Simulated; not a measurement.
Computed with an electronic-structure code on PBE0-D4/def2-TZVP structures; ΔE is electronic, products minus reactants. CCSD(T)/CBS is the MP2 limit (def2-TZVPP, def2-QZVPP) plus CCSD(T) − MP2 in def2-TZVPP, frozen cores. This one scheme is used for every species. Functionals use def2-TZVPP. B3LYP here is the variant with VWN-RPA as its local correlation; programs differ in this. For Br outer-core shells are correlated without core-valence functions, which leaves a few kJ/mol of doubt a bond. Scalar relativity is left out up to krypton. Each species was taken in one conformer, which may not be the lowest.

Consider the formal exchange of groups at the Al–Br bond: `C[O][Al]([SH])[Br]` + `FC(Cl)(Br)Br` → `C[O][Al]([F])[SH]` + `ClC(Br)(Br)Br`.

```tsv
level	ΔE (kJ/mol)	difference from CCSD(T)/CBS
PBE-D4	-1.4	16.4
r2SCAN-D4	4.5	22.3
PBE0-D4	2.9	20.7
ωB97X-V	0.7	18.5
ωB97M-V	-1.3	16.5
B2PLYP	-11.6	6.2
PBE	1.2	19.0
r2SCAN	4.7	22.5
PBE0	4.9	22.7
B3LYP	-3.1	14.7
HF/def2-TZVPP	14.3	32.1
MP2/def2-TZVPP	-27.6	-9.8
CCSD/def2-TZVPP	-10.9	6.9
CCSD(T)/def2-TZVPP	-13.1	4.7
HF/def2-QZVPP	11.2	29.0
MP2/CBS(def2)	-32.3	-14.5
CCSD(T)/CBS	-17.8	0
```

Largest T1 diagnostic among the species: 0.012.

In def2-TZVPP, CCSD(T) changes the Hartree–Fock value by −27.5 kJ/mol (the triples alone add −2.3 kJ/mol) and MP2 changes it by −41.9 kJ/mol. The D4 term adds −4.6 kJ/mol with B3LYP and −1.9 kJ/mol with PBE0; it sums over pairs of atoms, weighted by their polarisabilities, and B3LYP, whose exchange is more repulsive, gets the larger term.

CCSD(T)/CBS has its own doubt, a few kJ/mol and more with outer-core shells, so smaller differences from it don't rank the levels.

Wall times of runs on species here (5 to 9 atoms): PBE-D4/def2-TZVPP single point (4 runs), 1.6 to 3.6 s each on 2 to 4 threads; wB97X-V/def2-TZVPP single point (4 runs), 6.5 to 14 s each on 2 to 4 threads; CCSD(T)/def2-QZVPP single point, 15 s on one NVIDIA H100 GPU, with 2 threads; PBE0-D4/def2-TZVP vibrational analysis (3 runs), 59 s to 2.3 min each on 2 to 4 threads, plus one NVIDIA H100 GPU for one of the runs. The processor was AMD EPYC 7R13 (where recorded). Some hosts and some GPUs were shared, and the program was a development build.
